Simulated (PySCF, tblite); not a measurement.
Species: C2H10AsNSi.
SMILES with atom numbers: `[CH3:1][NH:2][SiH2:3][AsH:4][CH3:5]` (hydrogens: H6, H7, H8 on C1; H9 on N2; H10, H11 on Si3; H12 on As4; H13, H14, H15 on C5)

Jobs on this species (15 atoms, 76 electrons) with PySCF (density fitting). Hardware of each: Arm Neoverse N1, one thread, no GPU (shared host). Times come from a shared host and carry two figures at best.

Question: Rank these jobs by wall time, shortest first.
A. PBE0/pcSseg-1; shieldings, charges and field gradients; 166 basis functions
C. wB97X-D/def2-SVPD; 8 singlets by full TDDFT, 3 Tamm–Dancoff triplets, polarisability, density and orbital grids written; 202 basis functions

Answer: A (41 s), C (84 s).

All jobs:

| level and settings | work | basis functions | SCF cycles | wall time |
| --- | --- | --- | --- | --- |
| PBE0/pcSseg-1 | shieldings, charges and field gradients | 166 | 12 | 41 s |
| wB97X-D/def2-SVPD | 8 singlets by full TDDFT, 3 Tamm–Dancoff triplets, polarisability, density and orbital grids written | 202 | 12 | 84 s |
